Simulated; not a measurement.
Relaxations of different proposals for one formula. H8O2Si3, drawn as O[Si](O)([SiH3])[SiH3]. Multiplicity 1 throughout.

Atoms are numbered as in this geometry, which each start damages in one way:

```xyz
13

O     -0.1403    -1.5943     1.4862
Si     0.0732    -0.6255     0.0858
O      0.3659    -1.6346    -1.2719
Si     1.8104     0.7432     0.3910
Si    -1.7633     0.5959    -0.2663
H     -0.8990    -2.1912     1.2653
H      0.4760    -1.0092    -2.0318
H      3.0240    -0.0524     0.6275
H      1.5501     1.6068     1.5521
H      1.9894     1.5733    -0.8092
H     -1.5715     1.4246    -1.4655
H     -2.0010     1.4619     0.8979
H     -2.9139    -0.2984    -0.4612
```
Charge 0, spin multiplicity 1.

Level of theory: B3LYP (VWN5)/def2-TZVP, restricted as run.

```csv
,start,first stationary point,final structure,point group,ΔE (kcal/mol)
A,H11 moved onto O1,minimum,"lost Si–H; formed O–H (bonds: 3 H–O, 5 H–Si, 2 O–Si, 2 Si–Si)",C1,59.4
B,bond Si2-O3 stretched by 1.4 A,minimum,"same bonds; against C: another conformation, H–O–Si–O torsions 54/158° against 78°",C1,0.2
C,"every atom displaced at random, sigma 0.45 A",minimum,same bonds,Cs,0.0
```

ΔE is the electronic energy of the final structure above the lowest one found. Bonds are judged by distance (1.2 times the sum of covalent radii, 1.32 for bridging hydrogen, 1.5 where pieces are held stiffly; atoms across a flat four-ring of two O, N, S or halogen bridges, and doubly bridged s-block atoms, are not joined). These are local relaxations, not a global search.
